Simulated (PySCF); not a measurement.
Ga(F)2(Cl)(NH3) (ClF₂GaH₃N), SMILES N.[Cl][Ga]([F])[F] (of its parts, which are bonded in the computed structure), neutral, multiplicity 1.

The structure is a stationary point at PBE0-D3(BJ)/def2-SVP. The structure was generated by enumeration; whether it is a known compound was not checked.

Method: TDDFT-M06-2X/def2-SVPD (PySCF 2.14.0).

Vertical excitations.  State labels are in the subgroup Cs.

Computed excitation energies, oscillator strengths and character:
```csv
state,symmetry,energy (eV),λ (nm),f,main pairs
S1,A",7.40,168,0.042,"HOMO→LUMO 74 %, HOMO→LUMO+1 15 %"
S2,A',7.47,166,0.071,"HOMO−1→LUMO 76 %, HOMO−1→LUMO+1 14 %"
S3,A",8.45,147,0.000,"HOMO→LUMO+1 65 %, HOMO→LUMO 19 %"
S4,A',8.57,145,0.028,"HOMO−1→LUMO+1 47 %, HOMO−2→LUMO 22 %, HOMO−1→LUMO 13 %"
S5,A',8.64,143,0.179,"HOMO−2→LUMO 60 %, HOMO−1→LUMO+1 15 %"
S6,A",9.18,135,0.035,"HOMO−4→LUMO 64 %, HOMO−4→LUMO+1 17 %"
S7,A',9.22,135,0.119,HOMO−3→LUMO 71 %
S8,A",9.29,134,0.000,"HOMO−5→LUMO 62 %, HOMO−5→LUMO+1 18 %"
S9,A",9.55,130,0.002,"HOMO−1→LUMO+7 33 %, HOMO−1→LUMO+3 27 %, HOMO→LUMO+2 18 %, HOMO→LUMO+5 8 %"
S10,A',9.57,130,0.004,"HOMO−2→LUMO+1 29 %, HOMO→LUMO+3 14 %, HOMO→LUMO+7 14 %, HOMO−1→LUMO+2 11 %"
T1,A",7.14,174,0,"HOMO→LUMO 61 %, HOMO→LUMO+1 22 %"
T2,A',7.21,172,0,"HOMO−1→LUMO 63 %, HOMO−1→LUMO+1 21 %"
T3,A',8.07,154,0,"HOMO−2→LUMO 49 %, HOMO−2→LUMO+1 17 %, HOMO−1→LUMO+1 8 %"
T4,A",8.36,148,0,"HOMO→LUMO+1 54 %, HOMO→LUMO 30 %"
```
Triplets are in the Tamm–Dancoff approximation, which puts them higher than full response would, so one can lie above its singlet here.
